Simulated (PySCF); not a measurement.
## Assignment exercise: C₆H₄ClNO₂

Atoms are numbered as in `[O:1]=[N+:2]([O-:3])[c:4]1[cH:5][cH:6][cH:7][cH:8][c:9]1[Cl:10]`. Hydrogens are named by the atom that carries them.

- coordinates at the PBE0-D3(BJ)/def2-TZVP level
- GIAO KT3/pcSseg-2 shieldings
- code: PySCF 2.14.0 with density-fitted response routines
- fast rotation and ring inversion assumed for equivalent nuclei, one computed conformer, non-relativistic, gas phase

δ = σ(ref) − σ, references computed at the same level: TMS for ¹³C and ¹H.

(1) Assign these signals to the numbered atoms. ¹³C{¹H} NMR (computed): δ 148.2, 133.9, 131.0, 129.8, 125.9, 123.7.

(2) Assign these signals to the numbered atoms. ¹H NMR (500 MHz, computed): δ 8.04 (d, 1H), 7.51 (m, 1H), 7.38 (m, 1H), 7.24 (m, 1H).

Answers

(1) 
148.2 → C4, aromatic carbon bearing nitrogen: σ withdrawal by the attached heteroatom moves it downfield of the ring CH carbons
133.9 → C9, aromatic carbon bearing chlorine
131.0 → C8, aromatic CH: the aromatic region
129.8 → C7, aromatic CH
125.9 → C5, aromatic CH
123.7 → C6, aromatic CH

C8 and C7 lie closer than the usual error of such a calculation, so a measured spectrum could show them in the other order.

(2) 
8.04 → H(C5), hydrogen on an aromatic CH: the ring current deshields protons in the ring plane
7.51 → H(C8), hydrogen on an aromatic CH
7.38 → H(C7), hydrogen on an aromatic CH
7.24 → H(C6), hydrogen on an aromatic CH

Carbons that carry Cl, above all several Cl atoms, come out too deshielded, partly because spin–orbit coupling is missing. Shifts are as computed. Against solution values, carbons near 30 ppm lie about +3 ppm off and those near 130 ppm about -1 ppm; carbons on Cl a further +7 ppm. Of 1211 compounds with measured shifts, 218 miss one by over three times the rms of a fit or turn the order of signals round; such compounds aren't used in these exercises. No couplings were computed; multiplicities are counted from neighbouring protons, with m where these are inequivalent, close in shift, in a saturated or five-membered ring or joined by F or P, and br s for small geminal =CH2 splittings.

Run time: the KT3/pcSseg-2 NMR shielding run behind this (14 atoms in its input) took 85 s of wall time on 2 threads of AMD EPYC 7R13, with a peak memory of 2.1 GiB. The host was shared with other jobs, which can slow a run.
